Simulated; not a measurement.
Results of a calculation; reference values are marked as such.
All-electron atom: Np2+ in [Xe] 4f14 5d10 5f6 6s1 6p6 (not the ground configuration).

Level of theory: Dirac Kohn-Sham, BP86, spin-unpolarised, spherical densities, finite nucleus; open shells fill j = l - 1/2 first; Fermi nuclear charge, rms radius 5.7436 fm (a radial shooting solver on a logarithmic mesh with Libxc functionals).

Energy parts (Ry):
part                        energy
total                  -57721.3200
kinetic                 70992.8524
electron-nucleus      -149172.3046
Hartree                 21439.9949
exchange-correlation     -981.8626

Orbitals (lengths in bohr, moments of r in powers of bohr; r(max) is where P^2 peaks):
| orbital | occ. | eigenvalue (Ry) | <r^4> | r(max) | small-component weight |
|---|---|---|---|---|---|
| 1s1/2 | 2 | -8728.432 | 1.853e-07 | 0.007972 | 1.30e-01 |
| 2s1/2 | 2 | -1637.497 | 0.00002500 | 0.04777 | 3.08e-02 |
| 2p1/2 | 2 | -1581.438 | 0.00001422 | 0.03397 | 3.10e-02 |
| 2p3/2 | 4 | -1284.498 | 0.00002734 | 0.04303 | 2.61e-02 |
| 3s1/2 | 2 | -415.3016 | 0.0008882 | 0.1349 | 1.06e-02 |
| 3p1/2 | 2 | -389.3763 | 0.0007504 | 0.1247 | 1.06e-02 |
| 3p3/2 | 4 | -320.7703 | 0.001208 | 0.1427 | 9.13e-03 |
| 3d3/2 | 4 | -279.1765 | 0.0007625 | 0.1096 | 9.02e-03 |
| 3d5/2 | 6 | -265.3357 | 0.0008734 | 0.1144 | 8.66e-03 |
| 4s1/2 | 2 | -106.9772 | 0.01793 | 0.3001 | 3.86e-03 |
| 4p1/2 | 2 | -95.17387 | 0.01818 | 0.2958 | 3.76e-03 |
| 4p3/2 | 4 | -77.19354 | 0.02800 | 0.3305 | 3.21e-03 |
| 4d3/2 | 4 | -58.25893 | 0.02922 | 0.3181 | 3.00e-03 |
| 4d5/2 | 6 | -54.96186 | 0.03290 | 0.3281 | 2.86e-03 |
| 4f5/2 | 6 | -30.06906 | 0.03450 | 0.2784 | 2.52e-03 |
| 4f7/2 | 8 | -29.20199 | 0.03655 | 0.2828 | 2.47e-03 |
| 5s1/2 | 2 | -24.37035 | 0.3214 | 0.6220 | 1.25e-03 |
| 5p1/2 | 2 | -19.74116 | 0.3847 | 0.6391 | 1.16e-03 |
| 5p3/2 | 4 | -15.44170 | 0.6003 | 0.7113 | 9.63e-04 |
| 5d3/2 | 4 | -8.64182 | 1.025 | 0.7676 | 7.65e-04 |
| 5d5/2 | 6 | -8.00648 | 1.173 | 0.7913 | 7.22e-04 |
| 6s1/2 | 1 | -4.40353 | 8.115 | 1.330 | 2.96e-04 |
| 6p1/2 | 2 | -3.08533 | 13.34 | 1.455 | 2.34e-04 |
| 6p3/2 | 4 | -2.41322 | 23.23 | 1.658 | 1.77e-04 |
| 5f5/2 | 6 | -1.06825 | 16.06 | 1.030 | 3.02e-04 |
| 5f7/2 | 0 | -1.00402 | 18.87 | 1.052 | 2.85e-04 |

The highest occupied level is 5f5/2 at -14.534 eV. The density falls to 0.001 e/bohr^3 at r = 3.83 bohr. Summed over all electrons, <r^2> = 58.03 bohr^2, which gives a Langevin (diamagnetic) susceptibility term of -46 x 10^-6 cm^3/mol.

Run on one thread of a shared host, so times are rough (Intel(R) Xeon(R) Platinum 8375C CPU @ 2.90GHz): 0.2 s of CPU time, 0.2 s wall, 16 iterations on 2299 mesh points.
